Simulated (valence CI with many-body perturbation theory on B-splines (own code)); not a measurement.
The numbers below are computed, except where a source is named.
## Run record, Mt LXXI

Method: valence CI with perturbative core correlation (CI+MBPT): three valence electrons over a frozen Dirac-Fock core [Kr], radial functions for each j: 9 s, 9 p, 10 d, 8 f, 5 g, 3 h, 1 i, with the one-electron correlation potential Σ1 (screened to all orders), the two-electron term Σ2, the three-electron term Σ3, Breit, model QED; selected single and double excitations, second order for the rest (own B-spline code, finite nucleus).

Command, and the settings that its task file holds:

```sh
python run_cv.py task.json out
```

```
atom Mt  Z=109  mass_number=277  rms_radius_fm=6.0196
core [Kr]
valence 4d3
avg = 1
basis = L
breit = 1
cap = 40000
capref = 1200
cscale = 1
de = 0.0
dress = 0
eps = 2e-08
h = 0.27
hh = 1
l2 = 3
lcore = 6
maxit = 60
n2 = 5
natural = 1
nlev = 60
nno = [6, 6, 7, 6, 4, 3, 1]
nroot = 26
nsp = [3, 3, 3, 2, 1, 0, 0]
pt2 = 1
qed = 1
rpa = 1
s1 = 1
s2 = 1
s3 = 1
screen = 1
tol = 2e-05
```

It took 56 s on 1 thread of Arm Neoverse V1, with other jobs on the host.

Log. The first blocks belong to the next ion, which gives the ionisation energy. Fields: 2J, parity (1 odd), roots, reference size, generating configurations, candidates as configurations/state functions, variational space P, stored matrix elements, Davidson steps; e2 is the range of second-order energies in hartree. The first line gives the box (bohr), its intervals, the orbitals and the steps of their self-consistent field. Window is the range of levels sought, series limit the energy at which the first omitted orbital would enter, core excitation an estimate of the first excitation out of the core, left out the lowest levels not solved, and shifts from estimates the range by which levels moved from their first estimate, all in cm⁻¹.

```
rmax 2.1 intervals 55 orbitals 81 references ['4d3', '4d2 4f', '4d 4f2', '4f3', '4d2 5s'] scf 2 t 1.4
2J=4 par=0 roots 2 ref 43 generators 2 cand 1141/1141 P 778/778 nnz 0 it 0
2J=4 par=0 roots 2 ref 43 generators 3 cand 406/406 P 971/971 nnz 0 it 0
   second order: generators 6 cand 213/213 e2 -0.00000 -0.00000
2J=0 par=0 roots 2 ref 13 generators 3 cand 348/348 P 318/318 nnz 0 it 0
2J=0 par=0 roots 2 ref 13 generators 4 cand 43/43 P 340/340 nnz 0 it 0
   second order: generators 4 cand 21/21 e2 -0.00000 -0.00000
reference levels 697, estimated 16, window 1938588 1/cm; series limit 26022742, core excitation 2423235
2J=3 par=0 roots 3 ref 66 generators 3 cand 2126/4997 P 1532/4070 nnz 4.5e+06 it 4
2J=3 par=0 roots 3 ref 66 generators 7 cand 4473/11335 P 2107/5522 nnz 7.7e+06 it 4
   second order: generators 9 cand 3898/9883 e2 -0.00001 -0.00001
2J=5 par=0 roots 3 ref 80 generators 2 cand 2447/6859 P 1551/4907 nnz 6.5e+06 it 4
2J=5 par=0 roots 3 ref 80 generators 6 cand 4758/14746 P 2083/6601 nnz 1.1e+07 it 5
   second order: generators 8 cand 4226/13052 e2 -0.00002 -0.00001
2J=9 par=0 roots 2 ref 66 generators 3 cand 2087/6093 P 1603/4923 nnz 6.6e+06 it 4
2J=9 par=0 roots 2 ref 66 generators 5 cand 4339/14242 P 2058/6417 nnz 1.1e+07 it 4
   second order: generators 8 cand 3884/12748 e2 -0.00001 -0.00001
2J=7 par=0 roots 2 ref 77 generators 2 cand 2411/7098 P 1514/4841 nnz 6.4e+06 it 4
2J=7 par=0 roots 2 ref 77 generators 5 cand 4759/15901 P 2082/6661 nnz 1.2e+07 it 4
   second order: generators 7 cand 4191/14081 e2 -0.00002 -0.00001
2J=1 par=0 roots 2 ref 37 generators 2 cand 1532/2422 P 1522/2505 nnz 1.7e+06 it 3
2J=1 par=0 roots 2 ref 37 generators 5 cand 3636/5966 P 2022/3329 nnz 2.8e+06 it 4
   second order: generators 7 cand 3136/5142 e2 -0.00001 -0.00001
left out: unestimated 3360462, estimated 2286210, shifts from estimates -4 to 6
operators 3.8
```

The Davidson iterations converged.

The last digits are not significant, and no measured levels were compared; by estimate large intervals hold to a few tenths of a per cent, small ones and those within an open d or f shell to about a per cent. The list stops below the first excitations out of the core. Only levels of the ground parity were solved; by the run's estimate the other parity begins above the list, which can be wrong where configurations are misplaced.

```yaml
Valence_energy: -590.7195 hartree
Ionisation_energy: "5257.5 eV (NIST: 5250 ± 60 eV (theoretical))"
Reference_configurations_for_the_orbitals: 4d3, 4d2 4f, 4d 4f2, 4f3, 4d2 5s
Radial_orbitals: 81
Box_radius: 2.103 bohr
Largest_variational_space: 6661
Lowest_levels: (4d3/2^3) J=3/2 0, (4d3/2^2 4d5/2) J=5/2 [a] 1079800, (4d3/2^2 4d5/2) J=3/2 1108400, (4d3/2^2 4d5/2) J=9/2 1134800, (4d3/2^2 4d5/2) J=7/2 1139300, (4d3/2^2 4d5/2) J=1/2 1139500, (4d3/2^2 4d5/2) J=5/2 [b] 1273400 cm⁻¹
```

Levels are named by their leading jj configuration (3d3/2^4 stands for four electrons in 3d with j = 3/2), which in mixed levels can hold well under half, so a name can repeat and another be missing. Letters in brackets count levels of one name in rising energy.
